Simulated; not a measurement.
**Nudged elastic band run: CH₃FSi₂**

Input file:

```yaml
crystal:
  periodic: [false, false, false]
  atoms:
    - { symbol: F, position_ang: [0.129394, -1.809886, 0.220228] }
    - { symbol: C, position_ang: [0.811092, -0.729464, 0.619766] }
    - { symbol: Si, position_ang: [0.245167, 0.749575, 1.536262] }
    - { symbol: Si, position_ang: [-0.971002, 0.759763, -0.347274] }
    - { symbol: H, position_ang: [1.883832, -0.885279, 0.392851] }
    - { symbol: H, position_ang: [-1.144707, 2.128841, -0.940355] }
    - { symbol: H, position_ang: [-0.953766, -0.213558, -1.481468] }
basis:
  gaussian: { orbitals: def2-SVP }
hamiltonian:
  xc: r2scan
  dispersion: d4
neb:
  order_check: false
  images: 7
  f_tol: 0.05
  max_iterations: 29
  final_atoms:
    - { symbol: F, position_ang: [-0.07000242, -1.83555366, 1.06884182] }
    - { symbol: C, position_ang: [0.42063772, -0.66363753, 0.55858138] }
    - { symbol: Si, position_ang: [0.6254971, 0.88553397, 1.5705776] }
    - { symbol: Si, position_ang: [-0.37002231, 0.78720333, -0.52988359] }
    - { symbol: H, position_ang: [1.14508288, -0.88581798, -0.25544555] }
    - { symbol: H, position_ang: [-1.80318452, 1.21004879, -0.48348105] }
    - { symbol: H, position_ang: [0.05200154, 0.50221508, -1.9291806] }
  initial_path:
    images:
      - { positions_ang: [[0.129394, -1.809886, 0.220228], [0.811092, -0.729464, 0.619766], [0.245167, 0.749575, 1.536262], [-0.971002, 0.759763, -0.347274], [1.883832, -0.885279, 0.392851], [-1.144707, 2.128841, -0.940355], [-0.953766, -0.213558, -1.481468]] }
      - { positions_ang: [[0.22712296, -1.88801729, 0.54994856], [0.91228011, -0.82056655, 0.6955069], [0.27975746, 0.59818863, 1.14440181], [-1.03878513, 0.88602508, -0.52266419], [1.9815844, -0.95959026, 0.57827783], [-1.29086818, 2.1756884, -0.73281451], [-1.07108161, 0.00826399, -1.71264639]] }
      - { positions_ang: [[0.32485192, -1.96614857, 0.87966913], [1.01346821, -0.91166909, 0.7712478], [0.31434791, 0.44680225, 0.75254162], [-1.10656826, 1.01228715, -0.69805437], [2.0793368, -1.03390152, 0.76370465], [-1.43702936, 2.2225358, -0.52527403], [-1.18839722, 0.23008599, -1.94382479]] }
      - { positions_ang: [[0.42258087, -2.04427986, 1.20938969], [1.11465632, -1.00277164, 0.84698869], [0.34893837, 0.29541588, 0.36068142], [-1.17435139, 1.13854923, -0.87344456], [2.1770892, -1.10821279, 0.94913148], [-1.58319054, 2.2693832, -0.31773354], [-1.30571283, 0.45190798, -2.17500318]] }
      - { positions_ang: [[0.52030983, -2.12241114, 1.53911026], [1.21584442, -1.09387419, 0.92272959], [0.38352883, 0.1440295, -0.03117877], [-1.24213452, 1.26481131, -1.04883475], [2.2748416, -1.18252405, 1.1345583], [-1.72935172, 2.3162306, -0.11019306], [-1.42302844, 0.67372998, -2.40618158]] }
      - { positions_ang: [[0.37273177, -2.05069677, 1.42154315], [1.01704275, -0.98631502, 0.83169254], [0.44402089, 0.32940562, 0.36926033], [-1.02410647, 1.14540931, -0.91909696], [1.99240192, -1.10834753, 0.78705734], [-1.74780992, 2.03968514, -0.20351506], [-1.05427094, 0.63085125, -2.28693133]] }
      - { positions_ang: [[0.22515371, -1.9789824, 1.30397604], [0.81824107, -0.87875586, 0.74065548], [0.50451296, 0.51478174, 0.76969942], [-0.80607841, 1.02600732, -0.78935917], [1.70996224, -1.03417101, 0.43955637], [-1.76626812, 1.76313969, -0.29683705], [-0.68551345, 0.58797253, -2.16768109]] }
      - { positions_ang: [[0.07757564, -1.90726803, 1.18640893], [0.6194394, -0.77119669, 0.64961843], [0.56500503, 0.70015785, 1.17013851], [-0.58805036, 0.90660532, -0.65962138], [1.42752256, -0.9599945, 0.09205541], [-1.78472632, 1.48659424, -0.39015905], [-0.31675595, 0.54509381, -2.04843085]] }
      - { positions_ang: [[-0.07000242, -1.83555366, 1.06884182], [0.42063772, -0.66363753, 0.55858138], [0.6254971, 0.88553397, 1.5705776], [-0.37002231, 0.78720333, -0.52988359], [1.14508288, -0.88581798, -0.25544555], [-1.80318452, 1.21004879, -0.48348105], [0.05200154, 0.50221508, -1.9291806]] }
```

Run as:

```bash
$ dft run input.yaml --threads 1 --pin off --max-ram 2048MiB --backend cpu --events-out ev --progress --plain --runs-dir out
```

Output, in part (warnings, iteration lines):

```
NEB end point (image 0): max|allowed force component| = 3.059e-3 eV/Å (the criterion of neb.relax_end_points is 1.000e-2)
NEB end point (image 8): max|allowed force component| = 8.556e-3 eV/Å (the criterion of neb.relax_end_points is 1.000e-2)
NEB iter   1: max|band force component| = 2.002e1 eV/Å  barrier→ = 5.2441 eV  barrier← = 5.5803 eV  Δτ_max = 0.1959 Å  (276 SCF iters)
NEB iter   2: max|band force component| = 8.392e0 eV/Å  barrier→ = 2.2069 eV  barrier← = 2.5432 eV  Δτ_max = 0.2000 Å  (262 SCF iters)
NEB iter   3: max|band force component| = 3.314e0 eV/Å  barrier→ = 0.9194 eV  barrier← = 1.2557 eV  Δτ_max = 0.2000 Å  (257 SCF iters)
NEB iter   4: max|band force component| = 1.603e0 eV/Å  barrier→ = 0.5281 eV  barrier← = 0.8644 eV  Δτ_max = 0.2000 Å  (252 SCF iters)
NEB iter   5: max|band force component| = 1.618e0 eV/Å  barrier→ = 0.5001 eV  barrier← = 0.8363 eV  Δτ_max = 0.1021 Å  (244 SCF iters)
NEB iter   6: max|band force component| = 1.341e0 eV/Å  barrier→ = 0.4511 eV  barrier← = 0.7874 eV  Δτ_max = 0.1019 Å  (231 SCF iters)
NEB iter   7: max|band force component| = 1.432e0 eV/Å  barrier→ = 0.4375 eV  barrier← = 0.7737 eV  Δτ_max = 0.1011 Å  (223 SCF iters)
NEB iter   8: max|band force component| = 1.488e0 eV/Å  barrier→ = 0.4242 eV  barrier← = 0.7604 eV  Δτ_max = 0.2000 Å  (224 SCF iters)
NEB iter   9: max|band force component| = 1.483e0 eV/Å  barrier→ = 0.4460 eV  barrier← = 0.7822 eV  Δτ_max = 0.2000 Å  (245 SCF iters)
NEB iter  10: max|band force component| = 1.674e0 eV/Å  barrier→ = 0.3939 eV  barrier← = 0.7301 eV  Δτ_max = 0.1999 Å  (242 SCF iters)
NEB iter  11: max|band force component| = 1.405e0 eV/Å  barrier→ = 0.3309 eV  barrier← = 0.6671 eV  Δτ_max = 0.2000 Å  (241 SCF iters)
NEB iter  12: max|band force component| = 1.453e0 eV/Å  barrier→ = 0.3593 eV  barrier← = 0.6956 eV  Δτ_max = 0.2000 Å  (242 SCF iters)
NEB iter  13: max|band force component| = 1.049e0 eV/Å  barrier→ = 0.4189 eV  barrier← = 0.7551 eV  Δτ_max = 0.1998 Å  (244 SCF iters)
NEB iter  14: max|band force component| = 1.754e0 eV/Å  barrier→ = 0.5040 eV  barrier← = 0.8403 eV  Δτ_max = 0.2000 Å  (237 SCF iters)
NEB iter  15: max|band force component| = 1.765e0 eV/Å  barrier→ = 0.5758 eV  barrier← = 0.9121 eV  Δτ_max = 0.1927 Å  (237 SCF iters)
NEB iter  16: max|band force component| = 1.750e0 eV/Å  barrier→ = 0.6977 eV  barrier← = 1.0339 eV  Δτ_max = 0.1023 Å  (240 SCF iters)
NEB iter  17: max|band force component| = 1.339e0 eV/Å  barrier→ = 0.4394 eV  barrier← = 0.7756 eV  Δτ_max = 0.2000 Å  (234 SCF iters)
NEB iter  18: max|band force component| = 1.654e0 eV/Å  barrier→ = 0.4176 eV  barrier← = 0.7538 eV  Δτ_max = 0.1001 Å  (239 SCF iters)
NEB iter  19: max|band force component| = 1.699e0 eV/Å  barrier→ = 0.4223 eV  barrier← = 0.7586 eV  Δτ_max = 0.0502 Å  (230 SCF iters)
NEB iter  20: max|band force component| = 1.313e0 eV/Å  barrier→ = 0.3895 eV  barrier← = 0.7258 eV  Δτ_max = 0.0502 Å  (224 SCF iters)
NEB iter  21: max|band force component| = 3.957e-1 eV/Å  barrier→ = 0.3659 eV  barrier← = 0.7022 eV  CI = image 4  Δτ_max = 0.1008 Å  (220 SCF iters)
NEB iter  22: max|band force component| = 5.977e-1 eV/Å  barrier→ = 0.3564 eV  barrier← = 0.6927 eV  CI = image 4  Δτ_max = 0.0501 Å  (217 SCF iters)
NEB iter  23: max|band force component| = 3.404e-1 eV/Å  barrier→ = 0.3523 eV  barrier← = 0.6886 eV  CI = image 4  Δτ_max = 0.0509 Å  (212 SCF iters)
NEB iter  24: max|band force component| = 4.691e-1 eV/Å  barrier→ = 0.3500 eV  barrier← = 0.6863 eV  CI = image 4  Δτ_max = 0.0252 Å  (212 SCF iters)
NEB iter  25: max|band force component| = 2.256e-1 eV/Å  barrier→ = 0.3496 eV  barrier← = 0.6859 eV  CI = image 4  Δτ_max = 0.0221 Å  (220 SCF iters)
NEB iter  26: max|band force component| = 6.451e-2 eV/Å  barrier→ = 0.3494 eV  barrier← = 0.6857 eV  CI = image 4  Δτ_max = 0.0214 Å  (212 SCF iters)
NEB iter  27: max|band force component| = 1.234e-1 eV/Å  barrier→ = 0.3494 eV  barrier← = 0.6857 eV  CI = image 4  Δτ_max = 0.0106 Å  (204 SCF iters)
NEB iter  28: max|band force component| = 5.827e-2 eV/Å  barrier→ = 0.3495 eV  barrier← = 0.6857 eV  CI = image 4  Δτ_max = 0.0213 Å  (204 SCF iters)
NEB iter  29: max|band force component| = 2.545e-1 eV/Å  barrier→ = 0.3494 eV  barrier← = 0.6857 eV  CI = image 4  Δτ_max = 0.0106 Å  (191 SCF iters)
Error: NEB band did not converge after 29 iterations: max|band force component| = 2.55e-1 eV/Å (threshold 5.0e-2); raise `neb.max_iterations` in a new run, which can start from the last band evaluated (`neb.initial_path`, with `crystal.atoms` and `neb.final_atoms` set to its first and last images), …
```

The run ended unconverged. The band didn't meet its force threshold, so its energies are provisional: the largest band force was still 0.25 eV/Å, and over the last iterations the top stayed at 0.35 eV.

Final band (atoms are numbered from 1 in the order of the input):

```tsv
image	path coordinate (Å)	energy (eV)	height of Si4 over the plane of its neighbours (Å)
0	0.00	0.00	0.32
1	0.27	0.02	0.36
2	0.54	0.10	0.38
3	0.81	0.24	0.23
4	1.07	0.35	0.03
5	1.56	0.07	-0.27
6	2.05	-0.17	-0.26
7	2.54	-0.30	-0.13
8	3.04	-0.34	0.04
```

The run took 14 min on 1 thread of Arm Neoverse V2, with other jobs on the host, peak memory 0.16 GiB.
